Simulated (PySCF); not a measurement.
Isomers of C5H5NO2, mass 111.032 u with the commonest isotopes. The calculation used PBE0/def2-SVPD in PySCF (dipole) on a GFN2-xTB geometry, gas phase. One conformer each, none proved a minimum here; rigid rotors.

Task: Order these by out-of-plane moment Σ m c² = (Ia + Ib − Ic)/2, largest first.
A. `[CH2:1]=[C:2]([C:3]#[N:4])[C:5](=[O:6])[O:7][CH3:8]` with C1–C2–C5–O6 0°, C2–C5–O7–C8 180° (mecrylate)
B. `[N:1]#[C:2][CH2:3]/[CH:4]=[CH:5]\[C:6](=[O:7])[OH:8]` with C2–C3–C4–C5 123°, C4–C5–C6–O7 3°, C5–C6–O8–H 180°
C. `[CH2:1]=[C:2]([CH2:3][C:4]#[N:5])[C:6](=[O:7])[OH:8]` with C1–C2–C3–C4 -32°, C1–C2–C6–O7 174°, C2–C6–O8–H 179°
D. `[CH2:1]=[CH:2][O:3][C:4](=[O:5])[CH2:6][C:7]#[N:8]` with C1–C2–O3–C4 180°, C2–O3–C4–O5 2°, O3–C4–C6–C7 74°

Result: B (26.33 u·Å²), D (24.27 u·Å²), C (9.10 u·Å²), A (1.59 u·Å²).

Task: Order these by rotational constant A, smallest first.
A. `[CH2:1]=[C:2]([CH2:3][C:4]#[N:5])[C:6](=[O:7])[OH:8]` with C1–C2–C3–C4 -32°, C1–C2–C6–O7 174°, C2–C6–O8–H 179°
B. `[CH2:1]=[C:2]([C:3]#[N:4])[C:5](=[O:6])[O:7][CH3:8]` with C1–C2–C5–O6 0°, C2–C5–O7–C8 180° (mecrylate)
C. `[N:1]#[C:2][CH2:3]/[CH:4]=[CH:5]\[C:6](=[O:7])[OH:8]` with C2–C3–C4–C5 123°, C4–C5–C6–O7 3°, C5–C6–O8–H 180°
D. `[CH2:1]=[CH:2][O:3][C:4](=[O:5])[CH2:6][C:7]#[N:8]` with C1–C2–O3–C4 180°, C2–O3–C4–O5 2°, O3–C4–C6–C7 74°
E. `[CH3:1][O:2][C:3](=[O:4])/[CH:5]=[CH:6]/[C:7]#[N:8]` with C1–O2–C3–O4 0°, O2–C3–C5–C6 180°

Result: B (3200 MHz), D (3690 MHz), A (4880 MHz), C (5522 MHz), E (9063 MHz).

Task: Order these by rotational constant C, largest first.
A. `[CH2:1]=[CH:2][O:3][C:4](=[O:5])[CH2:6][C:7]#[N:8]` with C1–C2–O3–C4 180°, C2–O3–C4–O5 2°, O3–C4–C6–C7 74°
B. `[CH2:1]=[C:2]([C:3]#[N:4])[C:5](=[O:6])[O:7][CH3:8]` with C1–C2–C5–O6 0°, C2–C5–O7–C8 180° (mecrylate)
C. `[CH3:1][O:2][C:3](=[O:4])/[CH:5]=[CH:6]/[C:7]#[N:8]` with C1–O2–C3–O4 0°, O2–C3–C5–C6 180°
D. `[CH2:1]=[C:2]([CH2:3][C:4]#[N:5])[C:6](=[O:7])[OH:8]` with C1–C2–C3–C4 -32°, C1–C2–C6–O7 174°, C2–C6–O8–H 179°
E. `[N:1]#[C:2][CH2:3]/[CH:4]=[CH:5]\[C:6](=[O:7])[OH:8]` with C2–C3–C4–C5 123°, C4–C5–C6–O7 3°, C5–C6–O8–H 180°

Result: B (1143 MHz), A (1051 MHz), D (1022 MHz), E (936.4 MHz), C (784.4 MHz).

| SMILES | point group | Ia (u·Å²) | Ib (u·Å²) | Ic (u·Å²) | κ | μa (D) | μb (D) | μc (D) |
| --- | --- | --- | --- | --- | --- | --- | --- | --- |
| C=COC(=O)CC#N | C1 | 136.97 | 392.43 | 480.85 | -0.82 | 2.14 | 0.89 | 2.70 |
| C=C(CC#N)C(=O)O | C1 | 103.55 | 409.16 | 494.51 | -0.89 | 3.42 | 1.19 | 1.34 |
| C=C(C#N)C(=O)OC | Cs | 157.94 | 287.21 | 441.97 | -0.40 | 1.49 | 1.70 | 0.00 |
| COC(=O)/C=C/C#N | Cs | 55.76 | 591.67 | 644.26 | -0.98 | 4.01 | 0.78 | 0.00 |
| N#CC/C=C\C(=O)O | C1 | 91.52 | 500.88 | 539.73 | -0.97 | 3.50 | 1.78 | 1.85 |

Run times: 5 timed runs behind this (TDDFT PBE0/def2-SVPD; inputs of 13 atoms) needed 23 to 61 s of wall time each (median 34 s), on one thread of various AMD EPYC, Arm Neoverse and Intel Xeon processors. The hosts were shared, so the times are rough.
